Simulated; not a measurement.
The numbers below are computed, except where a source is named.
Valence configurations of At. Level of theory: scalar-relativistic Kohn-Sham, PBE, spin-polarised, spherical densities, finite nucleus; open shells are filled with parallel spins first (spin-orbit coupling, left out, can overturn this in heavy ions); Fermi nuclear charge, rms radius 5.5391 fm (a radial shooting solver on a logarithmic mesh with Libxc functionals). Energies are relative to [Hg] 6p5; eigenvalues in eV for spin up.

valence                    E (eV)  moment (Bohr magnetons)    e(4f)    e(5d)   e(6p)    e(6s)
[Hg] 6p5                    0.000                        1  -194.51  -39.666  -6.938  -19.586
[Xe] 4f14 5d9 6s2 6p6      34.690                        1  -201.17  -44.624  -7.699  -21.377
[Xe] 4f13 5d10 6s2 6p6     197.81                        1  -216.76  -46.399  -7.707  -21.491
[Xe] 4f13.5 5d9.5 6s2 6p6  114.77                        1  -208.92  -45.511  -7.703  -21.435
[Xe] 4f14 5d10 6s1 6p6     12.793                        1  -196.26  -41.319  -7.552  -20.657
[Xe] 4f14 5d9.5 6s2 6p5.5  16.972                        1  -197.84  -42.154  -7.323  -20.493

NIST lists [Hg] 6p5 as the ground configuration; this level of theory agrees among the configurations tried. The energies are those of spherical high-spin densities, not of single terms.

Time and hardware: 6 timed runs behind this took 0.24 to 0.27 s of wall time each (median 0.26 s), on one thread (processor not recorded).
